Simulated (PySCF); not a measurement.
Gas-phase reaction: 2 InCl3.NH3 + 2 N = 2 InHCl2 + Cl2 + 4 NH

Computed with PySCF and rigid-rotor harmonic-oscillator thermochemistry at 1 bar. † marks an energy on the PBE0/def2-TZVP geometry and frequencies; other levels use their own. MP2 freezes the core. Open shells (unrestricted): N (multiplicity 4), NH (multiplicity 3); the rest are closed-shell singlets. In: scalar-relativistic def2 core potential, no spin-orbit coupling. Adducts (InCl3.NH3) have no counterpoise correction, and HF, PBE, BLYP, B3LYP and PBE0 lack dispersion. InCl3.NH3, InHCl2: computed as isolated molecules; such fragments, hydroxides, amides, oligomers or adducts are transient or little studied in the gas. MP2 isn't extrapolated to the basis-set limit; its ΔH°(298 K) is 1289.9 kJ in def2-SVP and 1252.2 kJ in def2-TZVPP. The harmonic model lacks anharmonicity and excited electronic states, which grow with temperature; levels with a mode under 35 cm⁻¹ are left out. Soft modes under 120 cm⁻¹ make the harmonic entropy rough for InCl3.NH3, InHCl2.

| level | ΔE electronic, kJ | ΔH°(298 K), kJ | ΔS°(298 K), J/K | ΔG°(1600 K), kJ |
|---|---|---|---|---|
| MP2/def2-SVP† | 1375 | 1290 | 451 | 587 |
| MP2/def2-TZVPP† | 1338 | 1252 | 451 | 550 |
| PBE/def2-SVP | 1220 | 1136 | 453 | 431 |
| PBE0/def2-QZVP† | 1178 | 1093 | 451 | 390 |
| PBE0/def2-TZVP | 1182 | 1096 | 451 | 394 |
ΔH° is lowest at PBE0/def2-QZVP† and highest at MP2/def2-SVP†. No reference value is set beside these.
